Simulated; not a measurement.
Reactions of CH₉NO₂Si₂ (`CO[Si](N)(O)[SiH3]`).

Program: an electronic-structure code. Geometries: PBE0-D4/def2-TZVP. ΔE: electronic, gas phase. CCSD(T)/CBS is the MP2 limit (def2-TZVPP, def2-QZVPP) plus CCSD(T) − MP2 in def2-TZVPP, frozen cores. This one scheme is used for every species. Functionals use def2-TZVPP. For Ge outer-core shells are correlated without core-valence functions, which leaves a few kJ/mol of doubt a bond. Scalar relativity is left out up to krypton. One conformer a species, not always the lowest.

```
                                                                        reaction  MP2/CBS(def2) (kJ/mol)  r2SCAN-D4 (kJ/mol)  PBE-D4 (kJ/mol)  CCSD/CBS(def2) (kJ/mol)  CCSD(T)/CBS(def2) (kJ/mol)
                                    `CO[Si](N)(O)[SiH3]` → `CO[Si]N` + `O[SiH3]`                     155                 166              155                      149                         151
                            `CO[Si](N)(O)[SiH3]` + H₂ → `CO[SiH](N)[SiH3]` + H₂O                     100                 103               91                       93                          95
                        `CO[Si](N)(O)[SiH3]` + HCl → `CO[Si](N)([SiH3])Cl` + H₂O                     -11                  -2               -8                       -4                          -5
              `CO[Si](N)(O)[SiH3]` + `[AlH3]` → `N[Si](O)([AlH2])[SiH3]` + CH₃OH                     135                 127              103                      131                         128
        `CO[Si](N)(O)[SiH3]` + `CN[SiH2]O` → `CN([SiH3])[SiH2]O` + `CO[SiH](N)O`                     -68                 -50              -36                      -61                         -60
                        `CO[Si](N)(O)[SiH3]` + NH₃ → `N[Si](N)(O)[SiH3]` + CH₃OH                      48                  50               45                       48                          48
                                    `CO[Si](N)(O)[SiH3]` → `CO[SiH3]` + `N[Si]O`                     162                 173              161                      154                         157
        `CO[Si](N)(O)[SiH3]` + `FBN[SiH3]` → `FBN([SiH3])[SiH3]` + `CO[SiH](N)O`                     -62                 -44              -29                      -56                         -54
`CO[Si](N)(O)[SiH3]` + `F[CH](F)[GeH3]` → `F[CH](F)[GeH2][SiH3]` + `CO[SiH](N)O`                     -31                 -25              -20                      -30                         -28
                        `CO[Si](N)(O)[SiH3]` + HCl → `CO[Si](O)([SiH3])Cl` + NH₃                     -51                 -49              -50                      -46                         -47
```

Largest T1 diagnostic: 0.014, for `N[Si]O`.

Wall times of runs on species here (2 to 15 atoms): PBE0-D4/def2-TZVPP single point (23 runs), 0.05 to 10 s each on 2 to 4 threads, plus one NVIDIA H100 GPU for 6 of the runs; r2SCAN-D4/def2-TZVPP single point (23 runs), 0.2 to 10 s each on 2 to 4 threads, plus one NVIDIA H100 GPU for 6 of the runs; MP2/def2-QZVPP single point (16 runs), 3.1 to 39 s each on 2 to 4 threads, plus one NVIDIA H100 GPU for 7 of the runs; PBE0-D4/def2-TZVP vibrational analysis (15 runs), 0.15 s to 2.9 min each on 2 to 4 threads. They ran on various AMD EPYC, Arm Neoverse and Intel Xeon processors (where recorded). Some hosts and some GPUs were shared, and the program was a development build.
